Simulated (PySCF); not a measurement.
C₆ coefficients of unlike pairs at UHF

Calculated with PySCF 2.14 from the dipole response of each species, C₆(A,B) = (3/π) ∫ α_A(iu) α_B(iu) du, in atomic units, from isotropic polarisabilities. For ions this is the dispersion term alone; charge-induced terms of lower order in 1/R come first.

```tsv
species	configuration	basis	relativity	α (bohr³)	C₆ (like pair)
F	[He] 2s2 2p5 (2P)	aug-cc-pVQZ-DK (6s5p4d3f2g)	spin-free X2C	3.257	8.506
Be	[He] 2s2 (1S)	aug-cc-pVQZ-DK (6s5p4d3f2g)	spin-free X2C	45.57	282.3
Ra²⁺	[Rn] (1S)	aug-cc-pwCVTZ-X2C (12s11p9d5f)	spin-free X2C	13.34	117.0
Zn³⁺	[Ar] 3d9 (2D)	aug-cc-pVTZ-PP with ECP10MDF (6s6p5d3f2g)	core potential	1.281	2.821
```

Q: Estimate C₆ for Zn³⁺ with F.

A: The integral gives 4.583. The combination rule 2 C_A C_B / (C_A α_B/α_A + C_B α_A/α_B) gives 4.563 and the geometric mean 4.899.

No spin-orbit coupling is included.

The other pairs:

```csv
pair,C₆
"Ra²⁺, Be",137.8
"Be, F",34.70
"Ra²⁺, F",31.38
"Zn³⁺, Be",14.93
"Zn³⁺, Ra²⁺",16.38
```
